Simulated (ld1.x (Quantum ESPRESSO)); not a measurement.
# How hard is this francium TM potential?

- Element: francium
- Generator: ld1.x (Quantum ESPRESSO) 7.5
- Type: norm-conserving Troullier–Martins (Kleinman–Bylander form)
- Functional: PBE
- Relativity: scalar-relativistic
- Frozen core: [Xe] 4f14 5d10
- Valence charge: 9
- Reference configuration: 6s2 6p6 6d1 7s0 7p0
- Partial waves: 6s (bound): rc 2.10 bohr; 6p (bound): rc 2.75 bohr; 6d (bound): rc 4.20 bohr; 5f channel at 0.1 Ry: rc 3.20 bohr
- Local potential: all-electron potential smoothed inside 2.15 bohr (lloc = -2)
- Core correction: Bessel-smoothed model core inside 1.75 bohr

The pseudo-atom Hamiltonian at the reference potential is diagonalised in spherical Bessel functions j_l(qr) that vanish at 20 bohr, with q² up to the cutoff. All-electron valence levels (Ry): 6s -2.1360, 7s -0.1851, 6p -0.9417, 7p -0.0711, 6d -0.0448.

How do the lowest levels (Ry) of each channel move with the cutoff, and are there ghosts?

| cutoff (Ry) | s #1 | s #2 | s #3 | p #1 | p #2 | p #3 | d #1 | f #1 | Σ f·Δε (mRy) |
| --- | --- | --- | --- | --- | --- | --- | --- | --- | --- |
| 8 | -2.0221 | -0.1720 | -0.0157 | -0.9323 | -0.0704 | 0.0383 | -0.0440 | 0.0489 | 284.3 |
| 12 | -2.1093 | -0.1815 | -0.0190 | -0.9385 | -0.0705 | 0.0382 | -0.0440 | 0.0489 | 72.3 |
| 18 | -2.1210 | -0.1831 | -0.0195 | -0.9414 | -0.0706 | 0.0382 | -0.0440 | 0.0488 | 32.1 |
| 25 | -2.1262 | -0.1836 | -0.0197 | -0.9415 | -0.0706 | 0.0381 | -0.0440 | 0.0488 | 20.5 |
| 30 | -2.1321 | -0.1843 | -0.0199 | -0.9417 | -0.0706 | 0.0381 | -0.0440 | 0.0488 | 8.0 |
| 40 | -2.1353 | -0.1848 | -0.0200 | -0.9417 | -0.0706 | 0.0381 | -0.0440 | 0.0488 | 1.5 |
| 50 | -2.1355 | -0.1848 | -0.0201 | -0.9417 | -0.0706 | 0.0381 | -0.0440 | 0.0488 | 0.9 |
| 60 | -2.1359 | -0.1848 | -0.0201 | -0.9417 | -0.0706 | 0.0381 | -0.0440 | 0.0488 | 0.2 |
| 400 | -2.1360 | -0.1849 | -0.0201 | -0.9417 | -0.0706 | 0.0381 | -0.0440 | 0.0488 | 0.0 |

Result: no extra level below or beside the all-electron valence levels (s, p, d, f tested); 10 mRy is reached at 30 Ry and 1 mRy at 50 Ry.

The calculation behind this needed 2.2 s of wall time on one thread (processor not recorded).
